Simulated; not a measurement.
Values are calculated unless marked as measured or tabulated.
All-electron atom: Cf44+ in [Kr] 4d10 4f8.

Code: a radial shooting solver on a logarithmic mesh with Libxc functionals. Model: Dirac Kohn-Sham, PBE, spin-unpolarised, spherical densities, point nucleus; open shells are shared between the two j in proportion to 2j + 1.

Energy parts (eV):
| part | energy |
|---|---|
| total | -869312.47 |
| kinetic | 1117924.08 |
| electron-nucleus | -2189114.24 |
| Hartree | 214526.37 |
| exchange-correlation | -12648.69 |

Orbitals (lengths in bohr, moments of r in powers of bohr):
orbital,occ.,eigenvalue (eV),<r>,small-component weight
1s1/2,2,-137289.3,0.01237,1.49e-01
2s1/2,2,-27740.65,0.05105,3.55e-02
2p1/2,2,-26853.60,0.04097,3.56e-02
2p3/2,4,-21576.32,0.05207,2.92e-02
3s1/2,2,-8457.049,0.1330,1.24e-02
3p1/2,2,-8059.179,0.1245,1.23e-02
3p3/2,4,-6812.187,0.1440,1.05e-02
3d3/2,4,-6208.372,0.1236,1.03e-02
3d5/2,6,-5964.822,0.1293,9.88e-03
4s1/2,2,-3423.102,0.2797,4.92e-03
4p1/2,2,-3241.541,0.2760,4.82e-03
4p3/2,4,-2875.656,0.3090,4.16e-03
4d3/2,4,-2596.813,0.2992,3.97e-03
4d5/2,6,-2527.901,0.3082,3.82e-03
4f5/2,3.42857,-2174.520,0.2831,3.51e-03
4f7/2,4.57143,-2154.022,0.2872,3.45e-03

The highest occupied level is 4f7/2 at -2154.0 eV. For comparison, the ionisation energy in NIST's Atomic Spectra Database is 2130 eV (theoretical). In exact Kohn-Sham theory the highest level is minus the ionisation energy, but local and semilocal functionals leave it too shallow, through self-interaction and a potential that decays too fast; potentials with the right tail come closer. The density falls to 0.001 e/bohr^3 at r = 0.92 bohr. Summed over all electrons, <r^2> = 2.976 bohr^2, which gives a Langevin (diamagnetic) susceptibility term of -2.36 x 10^-6 cm^3/mol.

Beside tabulated values, note that spin-unpolarised runs miss the spin-polarisation part of the exchange energy of open shells.

The run behind this took 0.12 s of wall time on one thread (processor not recorded).
